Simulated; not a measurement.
The nobelium ion No100+, 2 electrons, occupied as [He]. Calculated with a radial shooting solver on a logarithmic mesh with Libxc functionals: scalar-relativistic Kohn-Sham, r2SCAN, spin-polarised, spherical densities, finite nucleus; meta-GGA in the generalised Kohn-Sham scheme; Fermi nuclear charge, rms radius 5.9 fm (estimated from 0.836 A^(1/3) + 0.57 fm).

Radial electron density D(r) = 4 pi r^2 rho(r):

r (bohr)  D(r) (e/bohr)
0.001021          33.06
0.001097          35.89
0.001179          38.91
0.001267          42.13
0.001362          45.55
0.001463          49.17
0.001572          53.00
0.00169           57.03
0.001816          61.25
0.001967          66.15
0.002114          70.75
0.002272          75.49
0.002442          80.35
0.002624          85.30
0.00282           90.31
0.00303           95.32
0.003256          100.3
0.0035            105.2
0.003761          109.8
0.004042          114.3
0.004343          118.4
0.004668          122.1
0.005056          125.7
0.005434          128.2
0.005839          130.1
0.006275          131.1
0.006744          131.3
0.007247          130.6
0.007788          128.9
0.00837           126.2
0.008995          122.5
0.009666          117.7
0.01039           112.0
0.01116           105.4
0.012             98.06
0.013             89.15
0.01397           80.67
0.01501           71.93
0.01613           63.13
0.01733           54.48
0.01863           46.17
0.02002           38.36
0.02151           31.22
0.02312           24.83
0.02484           19.28
0.0267            14.59
0.02869           10.73
0.03108           7.362
0.0334            5.068
0.0359            3.369
0.03858           2.157
0.04146           1.326
0.04455          0.7803
0.04788          0.4383

D(r) has 1 maximum, at r = 0.00664 bohr.

The calculation behind this needed 0.03 s of wall time on one thread (processor not recorded).
